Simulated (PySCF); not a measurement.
What settings do to a single point of [Gd(Cp)2]+

The sound run of [Gd(Cp)2]+ (singlet in the valence; each metal's 4f electrons, 7 of them, lie in its core potential, out of spins and levels) uses PySCF 2.14.0, RKS r2SCAN, Gd lcecp-1-SVP with ECP53, C def2-SVP, H def2-SVP; non-relativistic Hamiltonian with scalar-relativistic core potentials where named; density fitting; no spin-orbit coupling, grid (50, 194), threshold 1e-8 Eh and 55 cycles, at the relaxed geometry:

```xyz
21

Gd   -0.0239   -0.7598    0.0002
C     0.0010    1.2630    1.6593
C    -1.1472    0.5002    2.0089
C    -0.7028   -0.7359    2.5618
C     0.7177   -0.7394    2.5435
C     1.1542    0.4938    1.9782
H    -0.0017    2.2771    1.2554
H    -2.1853    0.8329    1.9286
H    -1.3414   -1.5199    2.9779
H     1.3628   -1.5271    2.9422
H     2.1916    0.8210    1.8711
C     0.0080   -0.9508   -2.6481
C    -1.1442   -0.1822   -2.3216
C    -0.7101    1.0475   -1.7544
C     0.7152    1.0436   -1.7371
C     1.1564   -0.1887   -2.2920
H     0.0116   -1.9230   -3.1477
H    -2.1821   -0.4675   -2.5149
H    -1.3530    1.8737   -1.4432
H     1.3548    1.8658   -1.4094
H     2.1972   -0.4799   -2.4588
```

There Gd1 has a Mulliken charge of 1.02 e and the dipole about the centre of mass is 2.77 D. Each run below changes one thing and starts from free metal ions and neutral atoms unless it says otherwise; with 55 cycles, smearing, a level shift and second-order steps follow where DIIS fails, and their cycles count. Energy shifts count from the sound run. On f atoms grids over 110 angular points are at least (60, 302).

```json
{"change": "all coordinates × 1.05", "outcome": "converged", "cycles": "10", "energy shift (eV)": "1.70", "largest force component (eV/Å)": "1.61", "charge on Gd1 (e)": "1.10", "dipole about the centre of mass (D)": "2.92"}
{"change": "charge changed by -3, spin kept, limit 93 cycles", "outcome": "refused", "cycles": "–", "energy shift (eV)": "–", "largest force component (eV/Å)": "–", "charge on Gd1 (e)": "–", "dipole about the centre of mass (D)": "–"}
{"change": "start from the bare core Hamiltonian, limit 84 cycles", "outcome": "converged", "cycles": "18", "energy shift (eV)": "0.0000", "largest force component (eV/Å)": "0.01", "charge on Gd1 (e)": "1.02", "dipole about the centre of mass (D)": "2.78"}
{"change": "grid (30, 86)", "outcome": "converged", "cycles": "10", "energy shift (eV)": "-0.20", "largest force component (eV/Å)": "0.12", "charge on Gd1 (e)": "1.01", "dipole about the centre of mass (D)": "2.79"}
```

**Question.** How does the run with this change end: threshold 1e-05?

**Answer.** outcome converged, cycles 8, energy shift (eV) 0.0000, largest force component (eV/Å) 0.01, charge on Gd1 (e) 1.02, dipole about the centre of mass (D) 2.78.

Forces carry noise of the integration grid, about 0.01 to 0.03 eV/Å.

No frequency check is given that shows the relaxed geometry to be a minimum. An lcecp potential fixes the number of 4f electrons, so in runs with it no electron can move into or out of that shell.

Run times: 6 of the runs behind this (PySCF; inputs of 21 atoms) needed 11 s to 6.6 min of wall time each (median 19 s), on 4 threads of AMD EPYC 9R45 (Zen 5) or Arm Neoverse V2. The hosts were shared, so the times are rough.
